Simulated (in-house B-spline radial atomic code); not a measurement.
RPA and G0W0 for Ts⁶⁺, [Rn] 5f14 6d10 7s1, highest spin, as one setting changes: the share of exact exchange in the PBE hybrid start. A dash marks a level of low quasi-particle weight. Computed with a B-spline radial code for spherical atoms: all electrons, scalar-relativistic (spin-free one-electron X2C), finite nucleus, each spin shell either full or empty, empty states to l = 9 with an (l + 1/2)⁻⁴ tail; G0W0 by contour deformation at full frequency.

The configuration is carried over from the isoelectronic series.

Without the two-electron picture change, the correlation of inner shells comes somewhat too large for so heavy an element.

```
share of exact exchange in the PBE hybrid start  mean-field level (eV)  G0W0 level (eV)  RPA correlation (Eh)
                                              0                 -84.51     7s up -91.18               -11.209
                                            0.1                 -85.10     7s up -91.17               -11.147
                                            0.2                 -85.69     7s up -91.15               -11.087
                                            0.3                 -86.28     7s up -91.13               -11.028
                                            0.4                 -86.87     7s up -91.10                -10.97
                                            0.5                      ?                ?                     ?
                                            0.6                 -88.04     7s up -91.04               -10.858
                                            0.7                      ?                ?                     ?
                                            0.8                 -89.21     7s up -90.98               -10.749
                                            0.9                 -89.79     7s up -90.95               -10.697
                                              1                 -90.38     7s up -90.92               -10.645
```

(1) What belongs in the row for 0.7?

(2) What belongs in the row for 0.5?

## Answers

(1) mean-field level (eV): -88.63; G0W0 level (eV): 7s up -91.01; RPA correlation (Eh): -10.803.

(2) mean-field level (eV): -87.46; G0W0 level (eV): 7s up -91.07; RPA correlation (Eh): -10.913.

Run times: 11 timed runs behind this needed 16 to 21 s of wall time each (median 20 s), on one thread (processor not recorded).
